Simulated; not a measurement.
The numbers below are computed, except where a source is named.
Correlation energies from several functionals, in hartree. Species: Hg12+ [Xe] 4f14; Sr [Kr] 5s2; Th4+ [Rn]. Level of theory: non-relativistic Kohn-Sham, exchange-only B88, spin-polarised, spherical densities, point nucleus (a radial shooting solver on a logarithmic mesh with Libxc functionals). Every spin shell is full or empty, so the densities are truly spherical. Functionals are evaluated on that one density, not self-consistently.

functional    Hg12+       Sr     Th4+
PW92        -7.5700  -3.4394  -9.2441
VWN5        -7.6006  -3.4545  -9.2806
PZ          -7.5797  -3.4378  -9.2557
PBE         -4.3314  -1.8465  -5.4530
LYP         -3.8364  -1.8341  -4.7581
AM05        -7.1329  -3.1789  -8.7287
SCAN        -4.3613  -1.8548  -5.4767
B95         -5.5145  -2.2295  -6.8354
Tao-Mo      -4.2375  -1.7664  -5.3374

Cost: 3 timed runs behind this needed 0.13 to 0.19 s of wall time each, on one thread (processor not recorded).
